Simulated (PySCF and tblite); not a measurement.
The numbers below are computed, except where a source is named.
System: C6H11NS, numbered as in [CH3:1][NH:2]/[C:3]([CH3:4])=[CH:5]/[C:6]([CH3:7])=[S:8].

Two runs for the rotation about the C3–C5 bond (torsion N2–C3–C5–C6 from -180° to -17°, rising) on the same GFN2-xTB geometries. The first, revPBE/pcSseg-1 + D3(BJ), gave a barrier of 29.5 kcal/mol. The second was started with:

```json
{"job": {"kind": "nmr", "xc": "revPBE", "basis": "pcSseg-1", "scf": {"conv": 0.01, "max_cycle": 60}, "pop": false}, "charge": 0, "multiplicity": 1}
```

```
final grid: 149080 points
cycle   1  E = -687.8526064954  dE =  7.993e-01  |g| = 6.062e-01  |ddm| = 4.158e+00
cycle   2  E = -685.9547282233  dE =  1.898e+00  |g| = 1.996e+00  |ddm| = 7.108e+00
cycle   3  E = -687.7971825679  dE = -1.842e+00  |g| = 7.068e-01  |ddm| = 7.091e+00
cycle   4  E = -687.9589704607  dE = -1.618e-01  |g| = 2.145e-01  |ddm| = 1.182e+00
cycle   5  E = -687.9692272454  dE = -1.026e-02  |g| = 9.317e-02  |ddm| = 2.623e-01
cycle   6  E = -687.9719087457  dE = -2.682e-03  |g| = 3.122e-02  |ddm| = 1.356e-01
converged SCF energy = -687.9719087457

GIAO shielding tensors (ppm)
atom      isotropic    diamagn.    paramagn.     s11        s22        s33       span
  0 C      148.700     244.336     -95.636    124.692    143.831    177.577     52.884
  1 N      147.288     327.343    -180.055    112.036    133.393    196.436     84.400
  2 C       40.609     258.153    -217.544    -30.341     19.975    132.192    162.533
```

Task: What is wrong with the second run, and what did it give?

Result: Its fault: SCF threshold far too loose. It ran through; the barrier from its energies is 29.3 kcal/mol, off by -0.2.

Cost: of two timed runs behind this (inputs of 19 atoms), the shorter needed 2.4 min of wall time and the longer 3.4 min, on one thread of AMD EPYC 9R14. The hosts were shared with other jobs, which can slow a run.
